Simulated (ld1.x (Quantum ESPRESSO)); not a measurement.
## Cutoff test, hydrogen (H), ultrasoft

```
Element                 : H
Generator               : ld1.x (Quantum ESPRESSO) 7.5
Type                    : ultrasoft
Functional              : PBEsol
Relativity              : non-relativistic
Frozen core             : none
Valence charge          : 1
Reference configuration : 1s1
Partial waves           : 1s (bound): rcut 1.05, rcutus 1.40 bohr; 1s channel at 1.9 Ry: rcut 1.05, rcutus 1.40 bohr; 2p channel at 0.15 Ry: rcut 0.95, rcutus 1.25 bohr; 2p channel at 0.75 Ry: rcut 0.95, rcutus 1.25 bohr
Local potential         : all-electron potential smoothed inside 1.00 bohr (lloc = -1)
Core correction         : none
Augmentation charge     : PSQ, radius 0.90 bohr
```

The pseudo-atom Hamiltonian at the reference potential is diagonalised in spherical Bessel functions j_l(qr) that vanish at 20 bohr, with q² up to the cutoff. All-electron valence levels (Ry): 1s -0.4654.

**Question.** How do the lowest levels (Ry) of each channel move with the cutoff, and are there ghosts?

**Answer.**

| cutoff (Ry) | s #1 | s #2 | p #1 | d #1 | f #1 | Σ f·Δε (mRy) |
| --- | --- | --- | --- | --- | --- | --- |
| 8 | -0.4431 | 0.0123 | 0.0306 | 0.0772 | 0.1193 | 22.2 |
| 10 | -0.4526 | 0.0119 | 0.0306 | 0.0772 | 0.1193 | 12.8 |
| 15 | -0.4619 | 0.0114 | 0.0306 | 0.0772 | 0.1193 | 3.5 |
| 18 | -0.4643 | 0.0113 | 0.0306 | 0.0772 | 0.1193 | 1.0 |
| 25 | -0.4652 | 0.0112 | 0.0305 | 0.0772 | 0.1193 | 0.1 |
| 30 | -0.4653 | 0.0112 | 0.0305 | 0.0772 | 0.1193 | 0.0 |
| 400 | -0.4654 | 0.0112 | 0.0305 | 0.0772 | 0.1193 | 0.0 |

Result: no extra level below or beside the all-electron valence levels (s, p, d, f tested); 10 mRy is reached at 12 Ry and 1 mRy at 21 Ry.

The run behind this needed 1.6 s of wall time on one thread (processor not recorded).
